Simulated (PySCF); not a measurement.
A mixed set of molecules. Computed, not measured: PySCF 2.14.0, density-fitted response routines, TDDFT PBE0/def2-SVPD, vertical, gas phase, core orbitals frozen in the response. Geometries: GFN2-xTB; one conformer of each isolated species. Triplets are in the Tamm–Dancoff approximation. 'Strongest' means the level of largest summed f among the lowest 6 singlets; it needn't be the same kind of state in each.

Question: Rank by computed HOMO–LUMO gap, lowest first.
A. `[SiH3]N([SiH3])[SiH2]P`
B. `C(C/C=C/F)=C`
C. `O=C1OC[C@H](C(Cl)Cl)O1`
D. `C(C1C(=O)[C@@H](F)C(=O)C=1)#N`
E. `N#CC=C(C#N)C#N`
F. `FC1=CCCC1`

Answer: D (4.33 eV), E (5.17 eV), A (6.98 eV), B (7.24 eV), F (7.61 eV), C (8.35 eV).

```csv
SMILES,gap (eV),LUMO (eV),strongest (eV),f (strongest),first f ≥ 0.01 (nm),S1 mainly
N#CC1=CC(=O)[C@H](F)C1=O,4.33,-4.18,5.19,0.31,239,H→L (97%)
N#CC=C(C#N)C#N,5.17,-4.24,4.96,0.41,250,H→L (96%)
[SiH3]N([SiH3])[SiH2]P,6.98,-0.45,6.01,0.04,206,H→L (86%)
C=CC/C=C/F,7.24,-0.10,7.56,0.11,195,H→L (85%)
FC1=CCCC1,7.61,0.71,7.08,0.23,175,H→L+1 (97%)
O=C1OC[C@H](C(Cl)Cl)O1,8.35,-0.68,7.18,0.02,173,H-1→L (79%)
```

H and L stand for HOMO and LUMO.

Timing: 6 timed runs behind this (TDDFT PBE0/def2-SVPD; inputs of 9 to 15 atoms) took 17 to 47 s of wall time each (median 24 s), on one thread of various Arm Neoverse and Intel Xeon processors. The hosts were shared with other jobs.
